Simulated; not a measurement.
Gas-phase electronic energies from the program, PBE0-D4/def2-TZVP geometries. CBS: MP2 limit from def2 TZ/QZ plus the TZ coupled-cluster correction, frozen cores. This one scheme is used for every species. DFT in def2-TZVPP. For Ge outer-core shells are correlated without core-valence functions, which leaves a few kJ/mol of doubt a bond. Scalar relativity is left out up to krypton. One conformer a species, not always the lowest.

Reaction (ligand exchange at a Ge–C bond): `CC#[C][GeH2][OH]` + `N[SiH](O)F` → `[OH][GeH2][NH][SiH](O)F` + `C#CC`

```json
{"level": "PBE-D4", "ΔE (kcal/mol)": "-2.5"}
{"level": "r2SCAN-D4", "ΔE (kcal/mol)": "-2.6"}
{"level": "ωB97M-V", "ΔE (kcal/mol)": "-3.4"}
{"level": "B2PLYP", "ΔE (kcal/mol)": "-2.1"}
{"level": "r2SCAN", "ΔE (kcal/mol)": "-2.3"}
{"level": "PBE0", "ΔE (kcal/mol)": "-1.4"}
{"level": "MP2/def2-QZVPP", "ΔE (kcal/mol)": "-2.7"}
{"level": "SCS-MP2/def2-QZVPP", "ΔE (kcal/mol)": "-2.3"}
```

(1) What does CCSD(T)/CBS give? (Best estimate.)

Largest T1 diagnostic among the species: 0.012.

## Answers

(1) The calculation gave: -3.3 kcal/mol. The listed levels differ from it by 0.8, 0.7, -0.1, 1.2, 1.0, 1.9, 0.6, 1.0 kcal/mol.

The D4 term adds −2.0 kcal/mol with B3LYP and −1.1 kcal/mol with PBE0; it sums over pairs of atoms, weighted by their polarisabilities, and B3LYP, whose exchange is more repulsive, gets the larger term. In def2-TZVPP, CCSD(T) changes the Hartree–Fock value by −1.9 kcal/mol (the triples alone add −0.3 kcal/mol) and MP2 changes it by −1.4 kcal/mol.

B3LYP here is the variant with VWN-RPA as its local correlation; programs differ in this.

CCSD(T)/CBS has its own doubt, a few kJ/mol and more with outer-core shells, so smaller differences from it don't rank the levels.

Wall-clock times of runs on species here (7 to 12 atoms): PBE0-D4/def2-TZVPP single point (4 runs), 0.75 to 3.8 s each on 2 to 4 threads, plus one NVIDIA H100 GPU for one of the runs; B97M-V/def2-TZVPP single point (2 runs), 2.2 to 8.1 s each on 2 to 4 threads; CCSD(T)/def2-QZVPP single point, 13 s on one NVIDIA H100 GPU, with 2 threads; PBE0-D4/def2-TZVP vibrational analysis (2 runs), 21 to 80 s each on 2 to 4 threads. They ran on various AMD EPYC and Arm Neoverse processors. The hosts and some GPUs were shared with other jobs. The program was a development build.
